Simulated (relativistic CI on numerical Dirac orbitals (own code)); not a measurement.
# Energy levels of Pa⁶³⁺

These numbers are calculated, not measured: Dirac-Coulomb-Breit CI, separate exchange-only KLI orbitals for each configuration, a model potential for QED, unscaled Slater integrals (own radial code, finite nucleus).

CI space (outside the closed core [Ne]): 3s2 3p6 3d10, 3s2 3p6 3d9 4s, 3s2 3p6 3d9 4p, 3s2 3p6 3d9 4d, 3s2 3p5 3d10 4s, 3s2 3p6 3d9 4f, 3s2 3p5 3d10 4p, 3s2 3p6 3d8 4s2, 3s2 3p5 3d10 4d, 3s2 3p6 3d8 4s 4p, 3s 3p6 3d10 4s, 3s2 3p6 3d9 5s, 3s2 3p5 3d10 4f, 3s2 3p6 3d8 4s 4d, 3s2 3p6 3d8 4p2, 3s2 3p6 3d9 5p, 3s2 3p5 3d9 4s2, 3s2 3p6 3d8 4p 4d, 3s 3p6 3d10 4p, 3s2 3p6 3d9 5d, 3s2 3p6 3d9 5f, 3s2 3p5 3d9 4s 4p, 3s2 3p6 3d9 5g, 3s2 3p6 3d8 4d2, 3s 3p6 3d10 4d, 3s2 3p5 3d9 4s 4d, 3s2 3p5 3d9 4p2, 3s2 3p4 3d10 4s2, 3s 3p6 3d9 4s2, 3s2 3p5 3d10 5s, 3s2 3p6 3d9 6s, 3s 3p6 3d10 4f, 3s2 3p5 3d9 4p 4d, 3s2 3p6 3d9 6p, 3s2 3p5 3d10 5p, 3s2 3p6 3d9 6d. Levels of other configurations are missing.

| No. | Configuration | Term | J | E (Ry) | % | Landé g |
| --- | --- | --- | --- | --- | --- | --- |
| 1 | 3s2 3p6 3d10 | 1S | 0 | 0.000 | 100 |  |
| 2 | 3s2 3p6 3d9 4s | 3D | 3 | 192.943 | 100 | 1.317 |
| 3 | 3s2 3p6 3d9 4s | 1D | 2 | 193.137 | 59 | 1.050 |
| 4 | 3s2 3p6 3d9 4p | 3P° | 2 | 203.354 | 50 | 1.278 |
| 5 | 3s2 3p6 3d9 4p | 3F° | 3 | 203.448 | 45 | 1.092 |
| 6 | 3s2 3p6 3d9 4s | 3D | 1 | 206.150 | 100 | 0.478 |
| 7 | 3s2 3p6 3d9 4s | 3D | 2 | 206.263 | 59 | 1.081 |
| 8 | 3s2 3p6 3d9 4p | 3F° | 2 | 216.534 | 76 | 0.746 |
| 9 | 3s2 3p6 3d9 4p | 3D° | 1 | 216.906 | 50 | 0.822 |
| 10 | 3s2 3p6 3d9 4p | 3F° | 4 | 226.048 | 100 | 1.236 |
| 11 | 3s2 3p6 3d9 4p | 1D° | 2 | 226.222 | 48 | 1.190 |
| 12 | 3s2 3p6 3d9 4p | 1P° | 1 | 226.336 | 61 | 1.093 |
| 13 | 3s2 3p6 3d9 4p | 3D° | 3 | 226.563 | 72 | 1.225 |
| 14 | 3s2 3p6 3d9 4p | 3P° | 0 | 238.960 | 100 |  |
| 15 | 3s2 3p6 3d9 4p | 3P° | 1 | 239.346 | 49 | 1.024 |
| 16 | 3s2 3p6 3d9 4p | 3F° | 3 | 239.395 | 53 | 1.053 |
| 17 | 3s2 3p6 3d9 4p | 3D° | 2 | 239.634 | 53 | 1.054 |
| 18 | 3s2 3p6 3d9 4d | 3P | 1 | 240.581 | 47 | 1.544 |
| 19 | 3s2 3p6 3d9 4d | 3G | 4 | 241.068 | 51 | 1.033 |
| 20 | 3s2 3p6 3d9 4d | 3D | 2 | 241.214 | 50 | 1.170 |
| 21 | 3s2 3p6 3d9 4d | 3F | 3 | 241.467 | 49 | 1.072 |
| 22 | 3s2 3p5 3d10 4s | 3P° | 2 | 243.948 | 99 | 1.480 |
| 23 | 3s2 3p5 3d10 4s | 1P° | 1 | 244.286 | 66 | 1.149 |
| 24 | 3s2 3p6 3d9 4d | 1P | 1 | 245.464 | 57 | 1.149 |
| 25 | 3s2 3p6 3d9 4d | 3G | 5 | 245.633 | 100 | 1.187 |
| 26 | 3s2 3p6 3d9 4d | 3D | 3 | 246.048 | 61 | 1.183 |
| 27 | 3s2 3p6 3d9 4d | 1D | 2 | 246.176 | 48 | 1.175 |
| 28 | 3s2 3p6 3d9 4d | 3F | 4 | 246.233 | 81 | 1.189 |
| 29 | 3s2 3p6 3d9 4d | 3P | 0 | 248.411 | 74 |  |
| 30 | 3s2 3p6 3d9 4d | 3D | 1 | 253.964 | 36 | 1.036 |
| 31 | 3s2 3p6 3d9 4d | 3G | 3 | 254.207 | 83 | 0.783 |
| 32 | 3s2 3p5 3d10 4p | 3D | 2 | 254.266 | 38 | 1.046 |
| 33 | 3s2 3p5 3d10 4p | 3P | 1 | 254.633 | 32 | 1.256 |
| 34 | 3s2 3p6 3d9 4d | 3F | 2 | 254.984 | 47 | 0.888 |
| 35 | 3s2 3p6 3d9 4d | 1S | 0 | 257.901 | 73 |  |
| 36 | 3s2 3p6 3d9 4d | 3P | 1 | 258.726 | 51 | 1.457 |
| 37 | 3s2 3p6 3d9 4d | 3G | 4 | 258.996 | 49 | 1.039 |
| 38 | 3s2 3p6 3d9 4d | 3D | 2 | 259.200 | 50 | 1.148 |
| 39 | 3s2 3p6 3d9 4d | 3F | 3 | 259.375 | 51 | 1.074 |
| 40 | 3s2 3p6 3d9 4f | 3P° | 0 | 260.517 | 100 |  |
| 41 | 3s2 3p6 3d9 4f | 3P° | 1 | 260.873 | 69 | 1.177 |
| 42 | 3s2 3p6 3d9 4f | 3H° | 5 | 261.206 | 52 | 1.012 |
| 43 | 3s2 3p6 3d9 4f | 3D° | 2 | 261.381 | 55 | 1.075 |
| 44 | 3s2 3p6 3d9 4f | 3F° | 3 | 261.679 | 55 | 1.052 |
| 45 | 3s2 3p6 3d9 4f | 3G° | 4 | 261.762 | 51 | 1.020 |
| 46 | 3s2 3p6 3d9 4f | 3H° | 6 | 262.464 | 100 | 1.155 |
| 47 | 3s2 3p6 3d9 4f | 1D° | 2 | 262.617 | 55 | 1.087 |
| 48 | 3s2 3p6 3d9 4f | 3F° | 4 | 263.074 | 64 | 1.146 |
| 49 | 3s2 3p6 3d9 4f | 3G° | 5 | 263.229 | 83 | 1.155 |
| 50 | 3s2 3p6 3d9 4f | 1F° | 3 | 263.292 | 48 | 1.114 |
| 51 | 3s2 3p6 3d9 4f | 3D° | 1 | 265.094 | 42 | 0.893 |
| 52 | 3s2 3p6 3d9 4f | 3H° | 4 | 274.379 | 85 | 0.821 |
| 53 | 3s2 3p6 3d9 4f | 3F° | 2 | 274.629 | 49 | 0.887 |
| 54 | 3s2 3p6 3d9 4f | 3G° | 3 | 275.144 | 70 | 0.822 |
| 55 | 3s2 3p6 3d9 4f | 3P° | 2 | 275.652 | 45 | 1.253 |
| 56 | 3s2 3p6 3d9 4f | 3H° | 5 | 275.939 | 46 | 1.030 |
| 57 | 3s2 3p6 3d9 4f | 3F° | 3 | 276.273 | 41 | 1.137 |
| 58 | 3s2 3p6 3d9 4f | 3G° | 4 | 276.405 | 46 | 1.067 |
| 59 | 3s2 3p6 3d9 4f | 1P° | 1 | 276.878 | 61 | 0.923 |
| 60 | 3s2 3p5 3d10 4p | 3D | 3 | 276.996 | 100 | 1.319 |
| 61 | 3s2 3p5 3d10 4p | 1P | 1 | 277.015 | 56 | 1.311 |
| 62 | 3s2 3p5 3d10 4p | 3P | 2 | 277.516 | 67 | 1.320 |
| 63 | 3s2 3p5 3d10 4p | 1S | 0 | 279.488 | 62 |  |
| 64 | 3s2 3p5 3d10 4d | 3P° | 0 | 291.608 | 100 |  |
| 65 | 3s2 3p5 3d10 4d | 3P° | 1 | 292.044 | 59 | 1.101 |
| 66 | 3s2 3p5 3d10 4d | 3F° | 3 | 292.105 | 53 | 1.050 |
| 67 | 3s2 3p5 3d10 4d | 3D° | 2 | 292.438 | 54 | 1.060 |
| 68 | 3s2 3p5 3d10 4d | 3F° | 4 | 296.692 | 100 | 1.238 |
| 69 | 3s2 3p5 3d10 4d | 1D° | 2 | 296.913 | 48 | 1.196 |
| 70 | 3s2 3p5 3d10 4d | 1P° | 1 | 296.918 | 62 | 1.055 |

Energies count from the lowest computed level; ° marks odd parity.

The mean weight of the leading LS term, summed over parents, in these 70 levels is 63 %, and that of the leading jj configuration (from the same eigenvectors) 97 %, so jj coupling describes them better and the LS labels are nominal.

At this charge energies of transitions that change n are usually good to better than 1 %, and those within a shell (Δn = 0) to a few per cent.

LS names give the leading component of a level, which can be under half, so a name can repeat, a term be missing and a line seem to break the LS rules.

Cost: the run behind this took 3.7 s of wall time on one thread (processor not recorded).
